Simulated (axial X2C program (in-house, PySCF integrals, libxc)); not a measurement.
# Nuclear properties of RfO

Computed with an in-house all-electron X2C program for linear molecules (integrals from PySCF): two-component X2C with atomic mean-field Coulomb and Gaunt terms, Gaussian nuclei, basis Rf dyall-cv3z, O dyall-av3z with contracted cores.

R = 1.782 Å (near the PBE0 minimum at charge 0 of the determinant lowest at the starting distance; the state shown can have its own minimum elsewhere).

Input and command:
```json
{"zs": [104, 8], "q": 0, "bas": ["dyall-cv3z", "dyall-av3z"], "r0": 1.97, "levels": ["PBE0", "HF", "TPSSh", "BHandHLYP", "BP86"], "nst": 3}
```
```bash
python soeom.py task.json out
```

Keys: zs atomic numbers; q charge; bas basis sets; r0 starting distance in Å; levels methods; nst determinants followed.

Determinant lowest in the PBE0 search, Ω = 0 (closed shell), highest spinor 58% Rf s, 18% Rf d, 11% O p:

```csv
level,qzz Rf (a.u.),qzz O (a.u.),μ (D)
PBE0,-16.24,-0.49,-4.53
HF,-18.85,-0.63,-5.19
TPSSh,-16.27,-0.51,-4.39
BHandHLYP,-17.24,-0.55,-4.90
BP86,-15.94,-0.47,-4.15
```

Determinant 1.65 eV from it at PBE0 and this distance, Ω = 1 (⟨Sz⟩ = -0.99, ⟨Lz⟩ = 1.99 at PBE0), spin on the atoms Rf -1.01, O 0.02:

| level | Eeff magnitude (GV/cm) | Ws magnitude Rf (kHz) | A∥/gI Rf (MHz) | qzz Rf (a.u.) | A∥/gI O (MHz) | qzz O (a.u.) | μ (D) |
| --- | --- | --- | --- | --- | --- | --- | --- |
| PBE0 | 263 | 527 | -16200 | -8.29 | -34.1 | -0.28 | -5.44 |
| HF | 335 | 673 | -17500 | -10.27 | -24.1 | -0.51 | -6.58 |
| TPSSh | 243 | 487 | -15800 | -8.15 | -34.4 | -0.26 | -5.23 |
| BHandHLYP | 296 | 595 | -17100 | -8.95 | -37.5 | -0.35 | -5.91 |
| BP86 | 233 | 467 | -14900 | -8.16 | -36.8 | -0.20 | -4.83 |

Eeff is the effective electric field on the electron electric dipole moment in this Ω state and Ws the scalar–pseudoscalar constant of the nucleus named (defined with the proton number Z and per Ω); A∥ (defined per Ω) follows by multiplying with gI = μI/(I μN); qzz is the electric field gradient, eQq0 = 234.96 MHz × Q/barn × qzz; μ is positive if the O end (last atom) is positive. The operators were transformed with the bare-nucleus X2C matrices; with these basis sets, hyperfine constants and field gradients can be off by tens of per cent, and where levels differ in sign neither size nor sign is settled.

With Q(17O) = -0.02558 barn (Q from Pyykkö, Mol. Phys. 2018), turn the PBE0 values of the first state into constants in MHz.

eQq0(17O) = 234.96 × (-0.02558) × (-0.49) = 2.95 MHz.

Each state is one determinant with collinear spin, which with several unpaired electrons need not be a pure state. Unrestricted Hartree–Fock can overshoot spin polarisation at the nuclei. With several open shells hyperfine constants can be off by a factor of several. Open-shell Ω = 0 determinants with evenly filled partner blocks cannot be reached by this program, so the Ω shown need not be the lowest component. The search compared states at one distance, so a state with another bond length can lie lower. Further determinants of the search, some of them spin-mixed, are not shown. PBE0 term energies can be off by some tenths of an eV.

Cost: of two timed runs behind this (inputs of 2 atoms), the shorter took 5.2 s of wall time and the longer 8.9 s, on one thread of Arm Neoverse V2. The hosts were shared, so the times are rough.
